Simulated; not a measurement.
Task: All-electron atom: Po1.6+ in [Hg] 6p(1/2: 2, 3/2: 0.4) (fractional occupations, a model configuration). Calculated with a radial shooting solver on a logarithmic mesh with Libxc functionals: Dirac Kohn-Sham, PBE, spin-unpolarised, spherical densities, point nucleus. Some entries of the table are withheld. Estimate them.

orbital  occ.  eigenvalue (hartree)  <r^2> (bohr^2)  r(max) (bohr)
1s1/2       2             -3422.383       0.0003352       0.009468
2s1/2       2             -617.4866        0.005014        0.05545
2p1/2       2             -593.4536        0.003516        0.04041
2p3/2       4             -503.1592        0.004695        0.04836
3s1/2       2             -150.2093         0.03246         0.1561
3p1/2       2             -139.3622         0.02944         0.1452
3p3/2       4             -119.0746         0.03573         0.1612
3d3/2       4             -101.4098         0.02715         0.1250
3d5/2       6             -97.12736         0.02885         0.1293
4s1/2       2             -35.30656          0.1545         0.3500
4p1/2       2                   (1)          0.1562         0.3472
4p3/2       4                   (2)          0.1866         0.3793
4d3/2       4             -17.86702          0.1921         0.3697
4d5/2       6             -16.92823          0.2024         0.3793
4f5/2       6              -6.95122          0.2162            (3)
5s1/2       2              -6.78451          0.7348         0.7540
4f7/2       8              -6.73156          0.2222            (4)
5p1/2       2              -5.11962          0.8319         0.7870
5p3/2       4              -4.12242           1.010         0.8622
5d3/2       4              -1.78069           1.523         0.9818
5d5/2       6              -1.65397           1.631          1.011
6s1/2       2              -1.08566             (5)          1.774
6p1/2       2              -0.71595           6.286            (6)
6p3/2     0.4              -0.60621           7.850            (7)

Result: 
(1) 4p1/2 eigenvalue (hartree): -30.57211
(2) 4p3/2 eigenvalue (hartree): -25.53911
(3) 4f5/2 r(max) (bohr): 0.3325
(4) 4f7/2 r(max) (bohr): 0.3369
(5) 6s1/2 <r^2> (bohr^2): 4.492
(6) 6p1/2 r(max) (bohr): 2.037
(7) 6p3/2 r(max) (bohr): 2.278

Time and hardware: the run behind this took 0.27 s of wall time on one thread (processor not recorded).
